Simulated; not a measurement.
H₄CdOSi (SMILES [SiH3][O][CdH]), singlet, at the geometry of the source list (core potentials on Cd).

The program was given this input:
Input:
```yaml
crystal:
  periodic: [false, false, false]
  atoms:
    - {symbol: Cd, position_ang: [-1.67560000, -0.97500000, 0.96620000]}
    - {symbol: H, position_ang: [-3.16160000, -1.42260000, 1.32120000]}
    - {symbol: O, position_ang: [0.13350000, -0.39500000, 0.54150000]}
    - {symbol: Si, position_ang: [0.98380000, 0.49430000, -0.47380000]}
    - {symbol: H, position_ang: [0.77680000, 0.01720000, -1.86220000]}
    - {symbol: H, position_ang: [2.39640000, 0.37270000, -0.09340000]}
    - {symbol: H, position_ang: [0.54680000, 1.90830000, -0.39950000]}
basis:
  gaussian:
    orbitals: def2-SV_P_.json
hamiltonian:
  xc: pbe
```
The basis file holds def2-SV(P) in the JSON format of the Basis Set Exchange.

**Question.** What number of basis functions does PBE/def2-SV(P) give?

**Answer.** 64

**Question.** What total energy does PBE/def2-SV(P) give?

**Answer.** -534.4659 Eh
